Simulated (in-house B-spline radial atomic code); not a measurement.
Orbital energies and mean radii along the 55-electron series, configuration 1s2 2s2 2p6 3s2 3p6 3d10 4s2 4p6 4d10 4f5/2(6) 4f7/2(3). The effective charge is n√(-2ε), a non-relativistic measure. Computed with a radial B-spline atomic code at the basis-set limit: Dirac-Hartree-Fock, jj configuration that fills j = l - 1/2 first, finite nuclei.

For ions that NIST doesn't list, the configuration is carried over from the isoelectronic series.

```tsv
ion	Z	energy of 4p1/2 (Eh)	mean radius of 4p1/2 (bohr)	energy of 4s1/2 (Eh)	mean radius of 4s1/2 (bohr)	effective charge of 4p1/2
Hs53+	108	-171.82	0.23391	-180.05	0.23859	74.151
Mt54+	109	-177.82	0.23	-186.18	0.23476	75.434
Ds55+	110	-183.97	0.22615	-192.46	0.231	76.727
Rg56+	111	-190.27	0.22236	-198.9	0.2273	78.03
Cn57+	112	-196.73	0.21864	-205.48	0.22366	79.344
Fl59+	114	-210.16	0.21137	-219.14	0.21658	82.006
Mc60+	115	-217.13	0.20782	-226.23	0.21312	83.356
Lv61+	116	-224.29	0.20432	-233.48	0.20972	84.718
Ts62+	117	-231.64	0.20087	-240.91	0.20636	86.095
Og63+	118	-239.18	0.19747	-248.53	0.20306	87.486
```

(1) How does the screening of 4p1/2 change?

Results:

(1) Z less the effective charge goes from 33.85 at Z = 108 to 30.51 at Z = 118.

Cost: 10 timed runs behind this needed 0.48 to 0.82 s of wall time each (median 0.76 s), on one thread (processor not recorded).
